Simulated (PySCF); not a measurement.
Isomers of C10H14, one GFN2-xTB conformer each. Single-point energies are computed at PBE0/pcSseg-1 (PySCF, gas phase, no added dispersion term), electronic only.

```csv
SMILES,GFN2-xTB relative energy (kcal/mol)
CC(C)(C)C=C1C=CC=C1,32.8
C1CC1[C@@H]1C[C@H]1[C@H]1[C@@H]2C[C@@H]21,72.7
C#CC[C@@H](C#C)C(C)(C)C,80.8
C#C[C@@H](C=C=C)[C@@H](C)CC,84.4
CC(C)(C)c1ccccc1,1.6
CCCCc1ccccc1,2.1
CCc1ccccc1CC,0.0
C=C[C@@H]1[C@@H]2C[C@H]1[C@@H](C=C)C2,46.5
CC#C[C@@H]1CC12CCCC2,36.5
```

Conformers: `[CH2:1]1[CH2:2][CH:3]1[C@@H:4]1[CH2:5][C@H:6]1[C@H:7]1[C@@H:8]2[CH2:9][C@H:10]12` with C2–C3–C4–C5 -115°, C5–C6–C7–C8 -47°; `[CH:1]#[C:2][CH2:3][C@@H:4]([C:5]#[CH:6])[C:7]([CH3:8])([CH3:9])[CH3:10]` with C2–C3–C4–C5 64°; `[CH:1]#[C:2][C@@H:3]([CH:4]=[C:5]=[CH2:6])[C@@H:7]([CH3:8])[CH2:9][CH3:10]` with C2–C3–C4–C5 -140°, C2–C3–C7–C8 -63°, C3–C7–C9–C10 62°; `[CH3:1][CH2:2][CH2:3][CH2:4][c:5]1[cH:6][cH:7][cH:8][cH:9][cH:10]1` with C1–C2–C3–C4 -178°, C2–C3–C4–C5 -66°, C3–C4–C5–C6 100°; `[CH3:1][CH2:2][c:3]1[cH:4][cH:5][cH:6][cH:7][c:8]1[CH2:9][CH3:10]` with C1–C2–C3–C4 88°, C7–C8–C9–C10 88°; `[CH2:1]=[CH:2][C@@H:3]1[C@@H:4]2[CH2:5][C@H:6]1[C@@H:7]([CH:8]=[CH2:9])[CH2:10]2` with C1–C2–C3–C4 110°, C6–C7–C8–C9 -127°; `[CH3:1][C:2]#[C:3][C@@H:4]1[CH2:5][C:6]12[CH2:7][CH2:8][CH2:9][CH2:10]2` with C3–C4–C5–C6 -109°, C4–C5–C6–C7 -110°, C5–C6–C7–C8 -160°, C6–C7–C8–C9 35°.

Task: What does PBE0/pcSseg-1 give for the same structures?

Result: 
```tsv
SMILES	PBE0/pcSseg-1 E (Eh)	PBE0/pcSseg-1 (kcal/mol)	GFN2-xTB (kcal/mol)	point group
CCc1ccccc1CC	-388.97742	0.0	0.0	C2
CCCCc1ccccc1	-388.97640	0.6	2.1	C1
CC(C)(C)c1ccccc1	-388.97518	1.4	1.6	Cs
CC(C)(C)C=C1C=CC=C1	-388.91858	36.9	32.8	Cs
CC#C[C@@H]1CC12CCCC2	-388.88624	57.2	36.5	C1
C=C[C@@H]1[C@@H]2C[C@H]1[C@@H](C=C)C2	-388.88259	59.5	46.5	C1
C1CC1[C@@H]1C[C@H]1[C@H]1[C@@H]2C[C@@H]21	-388.83371	90.2	72.7	C1
C#C[C@@H](C=C=C)[C@@H](C)CC	-388.82945	92.9	84.4	C1
C#CC[C@@H](C#C)C(C)(C)C	-388.82381	96.4	80.8	C1
```

Both levels put the same isomer lowest; measured from each level's own lowest isomer, the values differ by up to 20.7 kcal/mol (CC#C[C@@H]1CC12CCCC2: 36.5 against 57.2). As drawn, the lowest has an aromatic ring, which the highest lacks; the highest has a C≡C bond and a quaternary carbon, which the lowest lacks. Neighbours under 2.5 kcal/mol apart (CCc1ccccc1CC and CCCCc1ccccc1; CCCCc1ccccc1 and CC(C)(C)c1ccccc1; CC#C[C@@H]1CC12CCCC2 and C=C[C@@H]1[C@@H]2C[C@H]1[C@@H](C=C)C2) can change places with a better method, another conformer or zero-point energy.

Task: Which frontier levels, dipoles and rotational constants go with these structures?

Result: 
```tsv
SMILES	HOMO (eV, PBE0/pcSseg-1)	LUMO (eV)	dipole (D)	A, B, C (MHz)
CCc1ccccc1CC	-6.81	-0.01	0.61	1538, 1319, 806.7
CCCCc1ccccc1	-6.98	-0.12	0.35	2551, 727.7, 690.0
CC(C)(C)c1ccccc1	-6.99	-0.09	0.42	2586, 963.1, 829.1
CC(C)(C)C=C1C=CC=C1	-6.22	-1.78	1.39	3002, 785.7, 721.6
CC#C[C@@H]1CC12CCCC2	-6.64	1.30	0.44	2582, 741.1, 653.5
C=C[C@@H]1[C@@H]2C[C@H]1[C@@H](C=C)C2	-7.26	0.38	0.41	3078, 845.9, 773.9
C1CC1[C@@H]1C[C@H]1[C@H]1[C@@H]2C[C@@H]21	-7.01	1.45	0.61	3983, 625.2, 598.0
C#C[C@@H](C=C=C)[C@@H](C)CC	-7.33	0.14	0.63	1545, 867.7, 751.3
C#CC[C@@H](C#C)C(C)(C)C	-7.55	1.02	1.07	1943, 950.7, 764.6
```

Task: As an exercise, what shares would exp(−E/RT) give at 2000 K from these electronic energies alone (no entropy, no degeneracies)?

Result: RT = 3.974 kcal/mol: CCc1ccccc1CC 39.1 %, CCCCc1ccccc1 33.3 %, CC(C)(C)c1ccccc1 27.5 %, CC(C)(C)C=C1C=CC=C1 under 0.1 %, CC#C[C@@H]1CC12CCCC2 under 0.1 %, C=C[C@@H]1[C@@H]2C[C@H]1[C@@H](C=C)C2 under 0.1 %, C1CC1[C@@H]1C[C@H]1[C@H]1[C@@H]2C[C@@H]21 under 0.1 %, C#C[C@@H](C=C=C)[C@@H](C)CC under 0.1 %, C#CC[C@@H](C#C)C(C)(C)C under 0.1 %.

Run times: 9 timed runs behind this (PBE0/pcSseg-1 NMR shielding; inputs of 24 atoms) took 46 s to 3 min of wall time each (median 71 s), on one thread of various Arm Neoverse and Intel Xeon processors (where recorded). Some hosts were shared with other jobs, which can slow a run.
